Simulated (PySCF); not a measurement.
How PBE and B3LYP compare on the dipole moment of molecules with a metal or metalloid centre.

Values in D, from PySCF. Where two bases are given, the first is that of PBE. B3LYP is a level with its own limits.

| system | basis | PBE | B3LYP | PBE − B3LYP |
|---|---|---|---|---|
| CN(C)[SiH2][SiH3] singlet | def2-TZVP | 1.08 | 1.08 | 0.01 |
| B(F)2(NH2) singlet | def2-TZVP | 2.69 | 2.74 | -0.05 |
| CB(C)CB(C)C singlet | def2-SVP | 0.07 | 0.04 | 0.03 |
| Sn(H)2(F)(NH2) singlet | def2-TZVP | 1.84 | 1.91 | -0.06 |
| Sn(OH)(OEt)(NH2)2 singlet | def2-SVP | 0.67 | 0.69 | -0.02 |
| Zn(Me)(OH) singlet | def2-TZVP | 1.76 | 1.87 | -0.11 |
| Al2(mu-NH2)2(Cl)4 singlet | def2-TZVP | 0.00 | 0.00 | 0.00 |
| Cd(Me)2 singlet | def2-TZVP | 0.00 | 0.00 | 0.00 |
| hexachlorodisiloxane singlet | def2-TZVP | 0.03 | 0.02 | 0.01 |
| Al(Me)(SH)2 singlet | def2-TZVP | 0.03 | 0.03 | 0.00 |
| [Si]=[SiH2] singlet | def2-TZVP | 0.12 | 0.08 | 0.03 |
| Mg(Cp)2 singlet | def2-SVP | 0.01 | 0.02 | 0.00 |
| B(All)(Cl)2 singlet | def2-TZVP | 1.08 | 1.14 | -0.06 |
| Ga(H)(F)(Me) singlet | def2-TZVP | 2.54 | 2.66 | -0.13 |
| Sn(CF3)4 singlet | def2-SVP | 0.08 | 0.09 | -0.01 |
| Se(I)(NH2) singlet | def2-TZVP | 2.36 | 2.21 | 0.15 |
| B(OH)(OEt)(NH2) singlet | def2-TZVP | 1.79 | 1.79 | 0.00 |
| C[SiH](C)C#C[SiH3] singlet | def2-TZVP | 0.83 | 0.74 | 0.09 |
| Ge(H)(Et)2(NH2) singlet | def2-SVP | 1.33 | 1.36 | -0.03 |
| Al(Vi)(OEt)(NH2) singlet | def2-SVP | 1.14 | 1.10 | 0.04 |
| B(H)(OMe)2 singlet | def2-TZVP | 1.49 | 1.52 | -0.03 |
| B(H)(Vi)2 singlet | def2-TZVP | 0.99 | 0.94 | 0.05 |
| Pb(Br)(I) singlet | def2-TZVP | 3.84 | 4.12 | -0.29 |
| Ga(Me)(OAc)2 singlet | def2-SVP | 1.03 | 1.06 | -0.03 |

The mean difference from B3LYP is -0.02 D (median 0.00) and the mean absolute one 0.05 D (median 0.03); PBE lies above in 10 and below in 14 of 24 cases. It is closest for Al2(mu-NH2)2(Cl)4 singlet (0.00), Cd(Me)2 singlet (0.00), B(OH)(OEt)(NH2) singlet (0.00) and furthest off for Pb(Br)(I) singlet (-0.29), Se(I)(NH2) singlet (0.15), Ga(H)(F)(Me) singlet (-0.13).
